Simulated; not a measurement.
Reactions of C₂H₉AlSn, SMILES `[CH3][SnH2][CH2][AlH2]`.

Program: an electronic-structure code. Geometries: PBE0-D4/def2-TZVP. ΔE: electronic, gas phase. CCSD(T)/CBS adds triple-zeta CCSD(T) − MP2 to the extrapolated MP2 energy (def2 sets, frozen cores). This one scheme is used for every species. Functionals use def2-TZVPP. def2 core potentials past Kr. For Se, Sn, Te outer-core shells are correlated without core-valence functions, which leaves a few kJ/mol of doubt a bond. Scalar relativity is left out up to krypton. Each species was taken in one conformer, which may not be the lowest.

```tsv
reaction	ωB97M-V (kJ/mol)
`[CH3][SnH2][CH2][AlH2]` + `[SiH3]S` → `[AlH2][S][SiH3]` + `[CH3][SnH2][CH3]`	-112
`[CH3][SnH2][CH2][AlH2]` + `[SiH3]BCl` → `[CH3][SnH2][BH][SiH3]` + `[AlH2][CH2]Cl`	176
`[CH3][SnH2][CH2][AlH2]` + `CCO` → `CC[O][SnH2][CH3]` + `[CH3][AlH2]`	-24
`[CH3][SnH2][CH2][AlH2]` + `BN[SiH](C)C` → `C[SiH](C)[NH][AlH2]` + `B[CH2][SnH2][CH3]`	13
`[CH3][SnH2][CH2][AlH2]` + `CC(C)CCl` → `[CH3][SnH2][CH2]Cl` + `CC(C)[CH2][AlH2]`	45
`[CH3][SnH2][CH2][AlH2]` + `CB[TeH]` → `CB[Te][AlH2]` + `[CH3][SnH2][CH3]`	-91
`[CH3][SnH2][CH2][AlH2]` + `BBCC` → `CC[BH][AlH2]` + `B[CH2][SnH2][CH3]`	4
`[CH3][SnH2][CH2][AlH2]` + `CCN` → `CC[NH][AlH2]` + `[CH3][SnH2][CH3]`	-86
`[CH3][SnH2][CH2][AlH2]` + H–F → `[F][AlH2]` + `[CH3][SnH2][CH3]`	-177
`[CH3][SnH2][CH2][AlH2]` + H₂Se → `[CH3][SnH2][SeH]` + `[CH3][AlH2]`	-84
```

Give the CCSD(T)/CBS values in the same order. (Estimate.)

The program gave: -111, 177, -22, 11, 49, -93, 2, -84, -171, -82 kJ/mol.

Largest T1 diagnostic: 0.014, for `[SiH3]BCl`.

Wall-clock times of runs on species here (2 to 16 atoms): PBE0-D4/def2-TZVPP single point (26 runs), 0.15 to 16 s each on 2 to 4 threads, plus one NVIDIA H100 GPU for one of the runs; PBE0-D4/def2-TZVP vibrational analysis (20 runs), 1.2 s to 8.3 min each on 2 to 4 threads. They ran on various AMD EPYC, Arm Neoverse and Intel Xeon processors (where recorded). Some hosts and some GPUs were shared with other jobs. The program was a development build.
